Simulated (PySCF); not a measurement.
PySCF input for In(F)2(OH)(OH2) (F₂H₃InO₂), SMILES O.[OH][In]([F])[F] (of its parts, which are bonded in the computed structure), neutral, multiplicity 1, r2SCAN-D4/def2-SVP. The structure is a stationary point at r2SCAN-D4/def2-SVP. The structure was generated by enumeration; whether it is a known compound was not checked. The def2 effective core potentials stand for the cores of In; spin–orbit coupling is left out. The values are those of a single conformer.

```python
import numpy as np
from pyscf import gto, scf, dft, df
from pyscf.hessian import thermo

mol = gto.M(
    atom='''
    In    0.14466624   -0.08677545   -0.15106677
    F     0.68326662    1.65021541    0.65650620
    F     1.22679181   -1.62059724    0.39147786
    O    -1.06775363   -0.02057739   -1.73155355
    H    -0.93394240   -0.78755361   -2.30659088
    O    -1.44275235    0.38482570    1.43653876
    H    -2.28905121    0.62781547    1.02922495
    H    -0.97213027    1.23118540    1.60789922
    ''',
    basis='def2-SVP',
    ecp={'In': 'def2-svp'},
    charge=0,
    spin=0,
    max_memory=1600,
    verbose=3,
)
mf = dft.RKS(mol, xc='r2scan').density_fit(auxbasis='def2-universal-jkfit')
mf.disp = 'd4'
mf.grids.level = 4
mf.conv_tol = 1e-11
mf.max_cycle = 100
mf.kernel()

# [left out here: the lines that compute and print the analytic Hessian (its translational invariance restored by hand, since the grid's response is missing), thermochemistry and intensities]
```

Log of the run:

```
converged SCF energy = -541.789105725156

WARN: MGGA Hessian is sensitive to dft grids. grids.level 4 may not be dense enough.


WARN: DFTD4 does not support analytical Hessian, using finite difference.


WARN: Mole.unit (angstrom) is changed to Bohr

Mode                                 0                   1                   2
Irrep
Freq [cm^-1]                       55.8904            100.7476            103.5958
Reduced mass [au]                   5.9289              7.4696              7.9790
Force const [Dyne/A]                0.0109              0.0447              0.0505
Char temp [K]                      80.4139            144.9533            149.0513
Normal mode                   x     y     z       x     y     z       x     y     z
       0  In                -0.02  0.01 -0.01    0.03  0.02  0.00    0.00 -0.03 -0.01
       1   F                -0.03  0.01 -0.00   -0.01  0.05 -0.07   -0.03  0.01 -0.05
       2   F                -0.05  0.01  0.06   -0.11 -0.07  0.03    0.04  0.04  0.10
       3   O                 0.10 -0.01 -0.10   -0.03  0.01  0.04   -0.03  0.16  0.02
       4   H                 0.06 -0.08 -0.01   -0.09 -0.02  0.07   -0.08  0.24 -0.09
       5   O                 0.10 -0.04  0.12   -0.01 -0.11 -0.00    0.02 -0.02 -0.00
       6   H                 0.03 -0.01  0.28   -0.02 -0.22 -0.04    0.03 -0.00 -0.03
       7   H                 0.14 -0.05  0.08   -0.15 -0.06  0.05    0.05 -0.02 -0.05
Mode                                 3                   4                   5
Irrep
Freq [cm^-1]                      118.6350            185.3104            203.1676
Reduced mass [au]                  14.7281              7.3761              1.1446
Force const [Dyne/A]                0.1221              0.1492              0.0278
Char temp [K]                     170.6894            266.6205            292.3129
Normal mode                   x     y     z       x     y     z       x     y     z
       0  In                 0.00 -0.02  0.03    0.02 -0.00 -0.02    0.01 -0.00 -0.01
       1   F                -0.10  0.07 -0.07   -0.11  0.01  0.10   -0.04 -0.01  0.03
       2   F                 0.01 -0.06 -0.11   -0.05 -0.03  0.03    0.01  0.00  0.01
       3   O                 0.07  0.05 -0.02   -0.07 -0.04  0.05    0.01  0.03 -0.01
       4   H                 0.03  0.03  0.00    0.11  0.11 -0.11   -0.63 -0.45  0.48
       5   O                 0.01  0.06  0.02    0.06  0.07 -0.01   -0.03  0.02  0.02
       6   H                 0.01  0.01 -0.00    0.06  0.10  0.02    0.05  0.12 -0.09
       7   H                 0.02  0.09 -0.11    0.16  0.04 -0.12    0.05 -0.02  0.02
Mode                                 6                   7                   8
Irrep
Freq [cm^-1]                      315.2773            347.0956            541.7131
Reduced mass [au]                   6.1094              1.0810              1.2069
Force const [Dyne/A]                0.3578              0.0767              0.2087
Char temp [K]                     453.6138            499.3934            779.4046
Normal mode                   x     y     z       x     y     z       x     y     z
       0  In                 0.02 -0.00 -0.02    0.00 -0.00 -0.01    0.00  0.00  0.00
       1   F                -0.01 -0.02 -0.02    0.01 -0.03  0.02   -0.02 -0.01 -0.02
       2   F                 0.01 -0.01  0.00    0.01  0.00  0.01    0.02 -0.02  0.00
       3   O                -0.00 -0.00  0.01   -0.00  0.01 -0.00    0.00  0.01  0.02
       4   H                 0.12  0.09 -0.10   -0.08 -0.04  0.05   -0.06 -0.01  0.03
       5   O                -0.15  0.04  0.15    0.01  0.05  0.01   -0.01 -0.00 -0.09
       6   H                -0.10  0.15  0.10   -0.33 -0.58  0.35   -0.31  0.28  0.73
       7   H                -0.10 -0.00  0.17   -0.36  0.31 -0.35    0.09 -0.15  0.29
Mode                                 9                  10                  11
Irrep
Freq [cm^-1]                      562.8838            598.3562            629.7393
Reduced mass [au]                  15.8343             12.6046             15.7108
Force const [Dyne/A]                2.9559              2.6589              3.6709
Char temp [K]                     809.8645            860.9013            906.0547
Normal mode                   x     y     z       x     y     z       x     y     z
       0  In                -0.01 -0.02 -0.01    0.00  0.03  0.02    0.03 -0.02  0.02
       1   F                 0.07  0.17  0.07   -0.04 -0.08 -0.03   -0.00 -0.00 -0.00
       2   F                 0.04 -0.06  0.02    0.07 -0.10  0.04   -0.08  0.12 -0.04
       3   O                -0.06  0.00 -0.07   -0.09  0.01 -0.12   -0.09  0.01 -0.12
       4   H                -0.03 -0.03 -0.03   -0.01 -0.02 -0.07   -0.02 -0.03 -0.05
       5   O                -0.03 -0.01  0.01    0.02  0.01 -0.00   -0.00 -0.00 -0.01
       6   H                -0.06  0.00  0.07    0.05 -0.02 -0.09   -0.04  0.04  0.09
       7   H                -0.01 -0.01 -0.01   -0.05  0.03  0.09    0.02 -0.02  0.02
Mode                                12                  13                  14
Irrep
Freq [cm^-1]                      747.2622            823.9809           1603.4810
Reduced mass [au]                   1.1460              1.0768              1.0761
Force const [Dyne/A]                0.3770              0.4308              1.6301
Char temp [K]                    1075.1440           1185.5250           2307.0521
Normal mode                   x     y     z       x     y     z       x     y     z
       0  In                 0.00  0.01  0.01   -0.00 -0.00 -0.01   -0.00 -0.00 -0.00
       1   F                 0.02 -0.02 -0.02   -0.00  0.00 -0.00   -0.00 -0.00  0.00
       2   F                 0.01 -0.01  0.00    0.00 -0.00  0.00    0.00  0.00  0.00
       3   O                -0.01  0.00 -0.01   -0.04  0.05  0.00   -0.00 -0.00  0.00
       4   H                 0.06 -0.03  0.05    0.69 -0.29  0.60    0.00  0.00 -0.00
       5   O                -0.05 -0.05  0.02    0.01  0.00 -0.01    0.03 -0.06  0.01
       6   H                -0.05  0.16  0.14    0.00 -0.01 -0.01    0.14  0.62  0.09
       7   H                 0.47 -0.13 -0.76   -0.04  0.01  0.07   -0.58  0.35 -0.25
Mode                                15                  16                  17
Irrep
Freq [cm^-1]                     3572.4255           3823.2479           3832.0136
Reduced mass [au]                   1.0572              1.0710              1.0671
Force const [Dyne/A]                7.9497              9.2235              9.2321
Char temp [K]                    5139.9249           5500.8025           5513.4144
Normal mode                   x     y     z       x     y     z       x     y     z
       0  In                -0.00 -0.00  0.00   -0.00  0.00  0.00    0.00 -0.00  0.00
       1   F                -0.00  0.00  0.00    0.00 -0.00 -0.00    0.00  0.00  0.00
       2   F                 0.00  0.00 -0.00    0.00 -0.00 -0.00    0.00 -0.00  0.00
       3   O                 0.00  0.00 -0.00   -0.00  0.00  0.00    0.01 -0.05 -0.04
       4   H                 0.00 -0.00 -0.00    0.01 -0.04 -0.03   -0.12  0.76  0.58
       5   O                 0.02  0.05  0.01   -0.06  0.00 -0.03   -0.00  0.00 -0.00
       6   H                 0.18 -0.03  0.08    0.83 -0.22  0.39    0.05 -0.01  0.02
       7   H                -0.44 -0.82 -0.21    0.07  0.17  0.03    0.00  0.01  0.00
temperature 298.1500 [K]
pressure 101325.00 [Pa]
Rotational constants [GHz] 2.93267 2.55058 2.03753
Symmetry number 1
Zero-point energy (ZPE) 0.04138 [Eh]   108649.771 [J/mol]
                           tot       elec      trans        rot        vib
Entropy [J/mol/K]       388.551      0.000    174.042    114.838     99.670
Cv [J/mol/K]            110.316      0.000     12.472     12.472     85.372
Cp [J/mol/K]            118.630      0.000     20.786     12.472     85.372
Internal energy [J/mol]                      3718.434   3718.434 123721.916
Internal energy [Eh]   -541.73915  -541.78911
Enthalpy [J/mol]                             6197.391   3718.434 123721.916
Enthalpy [Eh]          -541.73821
Gibbs free energy [J/mol]                  -45693.313 -30520.515  94005.193
Gibbs free energy [Eh] -541.78233
static polarisability / bohr^3: [[35.146 -3.021  3.383]
 [-3.02  32.878  2.918]
 [ 3.382  2.92  35.623]]
largest difference of analytic and finite-field dipole derivatives / e: 0.0009196599933467553
mode   freq/cm-1   IR/(km/mol)   Raman/(A^4/amu)   depolarisation
   1       55.89         5.483             0.808            0.747
   2      100.75         3.080             0.621            0.743
   3      103.60        31.382             1.791            0.740
   4      118.64        13.531             1.009            0.746
   5      185.31       121.983             0.178            0.527
   6      203.17        27.319             0.627            0.676
   7      315.28        29.627             0.941            0.165
   8      347.10        91.959             1.370            0.735
   9      541.71       202.658             1.031            0.439
  10      562.88        18.609            14.173            0.027
  11      598.36        52.663             9.363            0.237
  12      629.74        87.884             2.504            0.684
  13      747.26       154.632             3.700            0.666
  14      823.98        70.441             1.278            0.746
  15     1603.48        73.514             4.024            0.719
  16     3572.43       140.957            41.100            0.077
  17     3823.25       126.449            41.711            0.361
  18     3832.01        65.805           124.663            0.229
max |gradient| / (hartree/bohr): 0.0001555900153450359
APT charges: [ 1.7418 -0.6733 -0.6268 -0.7205  0.24   -0.644   0.3134  0.3739]
```

The run converged.

Cost: around 9 core-minutes (rough).
